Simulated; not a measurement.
Reactions of BH$_{8}$NSi$_{2}$ (`BN[SiH2][SiH3]`).

Isolated molecules relaxed with PBE0-D4/def2-TZVP; ΔE leaves out vibrations. CCSD(T)/CBS is the MP2 limit (def2-TZVPP, def2-QZVPP) plus CCSD(T) − MP2 in def2-TZVPP, frozen cores. This one scheme is used for every species. DFT in def2-TZVPP. One conformer a species, not always the lowest.

```json
{"reaction": "`BN[SiH2][SiH3]` + H₂ → `BN[SiH3]` + SiH₄", "CCSD(T)/CBS(def2) (eV)": "-0.24"}
{"reaction": "`BN[SiH2][SiH3]` + `O[SiH2][NH][AlH2]` → `[AlH2][NH][SiH2]O[SiH3]` + `BN[SiH3]`", "CCSD(T)/CBS(def2) (eV)": "?"}
{"reaction": "`BN[SiH2][SiH3]` → `B[SiH2]N[SiH3]`", "CCSD(T)/CBS(def2) (eV)": "1.12"}
{"reaction": "`BN[SiH2][SiH3]` → `BN[SiH3]` + `[SiH2]`", "CCSD(T)/CBS(def2) (eV)": "2.41"}
{"reaction": "`BN[SiH2][SiH3]` + `C=C` → `BN[SiH2]C=C` + SiH₄", "CCSD(T)/CBS(def2) (eV)": "?"}
{"reaction": "`BN[SiH2][SiH3]` + CH₃NH₂ → `CN[SiH2][SiH3]` + `BN`", "CCSD(T)/CBS(def2) (eV)": "-0.06"}
{"reaction": "`BN[SiH2][SiH3]` + `CB[SiH2]O` → `CB[SiH](O)[SiH3]` + `BN[SiH3]`", "CCSD(T)/CBS(def2) (eV)": "?"}
{"reaction": "`BN[SiH2][SiH3]` → `[SiH3]BN[SiH3]`", "CCSD(T)/CBS(def2) (eV)": "0.18"}
{"reaction": "`BN[SiH2][SiH3]` + CH₃OH → `BN[SiH2]OC` + SiH₄", "CCSD(T)/CBS(def2) (eV)": "-1.14"}
{"reaction": "`BN[SiH2][SiH3]` + `O[Si]O[SiH3]` → `[SiH3]O[Si]O[SiH3]` + `BN[SiH3]`", "CCSD(T)/CBS(def2) (eV)": "-1.02"}
```

Q: Fill in the missing values. (Estimate.)

A: The calculation gave: `BN[SiH2][SiH3]` + `O[SiH2][NH][AlH2]` → `[AlH2][NH][SiH2]O[SiH3]` + `BN[SiH3]`: -1.13 eV; `BN[SiH2][SiH3]` + `C=C` → `BN[SiH2]C=C` + SiH₄: -0.12 eV; `BN[SiH2][SiH3]` + `CB[SiH2]O` → `CB[SiH](O)[SiH3]` + `BN[SiH3]`: -0.05 eV.

Largest T1 diagnostic: 0.014, for `O[Si]O[SiH3]`.

Wall times of runs on species here (2 to 14 atoms): PBE0-D4/def2-TZVPP single point (20 runs), 0.05 to 5.5 s each; MP2/def2-QZVPP single point (13 runs), 4.9 to 43 s each; PBE0-D4/def2-TZVP relaxation (20 runs), 0.15 to 99 s each; PBE0-D4/def2-TZVP vibrational analysis (17 runs), 0.15 s to 5 min each. They ran on 2 to 4 threads of various AMD EPYC, Arm Neoverse and Intel Xeon processors (where recorded). Some hosts were shared, so the times are rough. The program was a development build.
